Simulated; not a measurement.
The numbers below are computed, except where a source is named.
All-electron atom: the astatine ion At3+ in [Hg] 6p2 (the NIST ground configuration).

Level of theory: scalar-relativistic Kohn-Sham, LDA (Slater exchange, VWN5 correlation), spin-polarised, spherical densities, finite nucleus; open shells are filled with parallel spins first (spin-orbit coupling, left out, can overturn this in heavy ions); Fermi nuclear charge, rms radius 5.5391 fm (a radial shooting solver on a logarithmic mesh with Libxc functionals).

Energy parts (eV):
total: -621669.85
kinetic: 709513.46
electron-nucleus: -1555031.84
Hartree: 234685.35
exchange-correlation: -10836.82

Orbitals (lengths in bohr, moments of r in powers of bohr; r(90%) holds 90 % of the orbital's charge):
| orbital | occ. | eigenvalue (eV) | <r^2> | r(90%) |
|---|---|---|---|---|
| 1s up | 1 | -95814.35 | 0.0003257 | 0.0281 |
| 1s down | 1 | -95814.29 | 0.0003257 | 0.0281 |
| 2s up | 1 | -17398.49 | 0.004916 | 0.100 |
| 2s down | 1 | -17398.47 | 0.004916 | 0.100 |
| 2p up | 3 | -14815.04 | 0.004238 | 0.0961 |
| 2p down | 3 | -14815.00 | 0.004238 | 0.0961 |
| 3s up | 1 | -4267.934 | 0.03156 | 0.244 |
| 3s down | 1 | -4267.901 | 0.03156 | 0.244 |
| 3p up | 3 | -3534.636 | 0.03297 | 0.252 |
| 3p down | 3 | -3534.599 | 0.03297 | 0.252 |
| 3d up | 5 | -2817.827 | 0.02732 | 0.237 |
| 3d down | 5 | -2817.794 | 0.02732 | 0.237 |
| 4s up | 1 | -1027.641 | 0.1491 | 0.521 |
| 4s down | 1 | -1027.589 | 0.1491 | 0.521 |
| 4p up | 3 | -787.3025 | 0.1716 | 0.562 |
| 4p down | 3 | -787.2456 | 0.1716 | 0.562 |
| 4d up | 5 | -519.0572 | 0.1906 | 0.604 |
| 4d down | 5 | -518.9948 | 0.1906 | 0.604 |
| 4f up | 7 | -225.3745 | 0.2071 | 0.657 |
| 4f down | 7 | -225.3069 | 0.2071 | 0.657 |
| 5s up | 1 | -216.9278 | 0.6948 | 1.12 |
| 5s down | 1 | -216.7850 | 0.6945 | 1.12 |
| 5p up | 3 | -147.2514 | 0.8996 | 1.28 |
| 5p down | 3 | -147.0846 | 0.8978 | 1.28 |
| 5d up | 5 | -69.9215 | 1.429 | 1.66 |
| 5d down | 5 | -69.5672 | 1.413 | 1.64 |
| 6s up | 1 | -48.2454 | 3.814 | 2.63 |
| 6s down | 1 | -46.9187 | 3.775 | 2.62 |
| 6p up | 2 | -33.3064 | 5.631 | 3.21 |
| 6p down | 0 | -31.7890 | 5.676 | 3.24 |

The highest occupied level is 6p up at -33.306 eV. The density falls to 0.001 e/bohr^3 at r = 3.75 bohr. Spin moment in Bohr magnetons: 2. For comparison, the ionisation energy in NIST's Atomic Spectra Database is 39.650 eV (semi-empirical). In exact Kohn-Sham theory the highest level is minus the ionisation energy, but local and semilocal functionals leave it too shallow, through self-interaction and a potential that decays too fast; potentials with the right tail come closer. The spin density at the nucleus is -14.98 e/bohr^3 (1s -1.05, 2s 0.29, 3s 0.23, 4s -0.06, 5s -0.24, 6s -14.15). The electron density at the nucleus is 3.791e+06 e/bohr^3 (large components only). Summed over all electrons, <r^2> = 46.54 bohr^2, which gives a Langevin (diamagnetic) susceptibility term of -36.9 x 10^-6 cm^3/mol.

Cost: the calculation behind this took 0.31 s on one thread (processor not recorded).
